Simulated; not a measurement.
Values are calculated unless marked as measured or tabulated.
Coulomb parameter of the 5f shell of the neptunium ion Np3+ in the model configuration [Rn] 5f3 7p1, as a second difference U = [E(n + 0.25) + E(n - 0.25) - 2 E(n)] / (0.25)^2 with all orbitals relaxed. "Bare": the charge of the atom changes with n. "Screened": the 7p shell takes up the change at fixed total charge, which measures U(5f,5f) + U(7p,7p) - 2 U(5f,7p). Code: a radial shooting solver on a logarithmic mesh with Libxc functionals. Model: scalar-relativistic Kohn-Sham, r2SCAN, spin-unpolarised, spherical densities, finite nucleus; meta-GGA in the generalised Kohn-Sham scheme; Fermi nuclear charge, rms radius 5.7436 fm.

case	configuration	E - E(n) (eV)
start	[Rn] 5f3 7p1	0.000
bare +0.25	[Rn] 5f3.25 7p1	-7.980
bare -0.25	[Rn] 5f2.75 7p1	8.873
screened +0.25	[Rn] 5f3.25 7p0.75	-3.758
screened -0.25	[Rn] 5f2.75 7p1.25	4.066

U(bare) = 14.284 eV, U(screened by 7p) = 4.931 eV, against the Slater integral F0(5f,5f) = 19.298 eV with frozen orbitals.

Run times: 5 timed runs behind this took 0.21 s of wall time each, on one thread (processor not recorded).
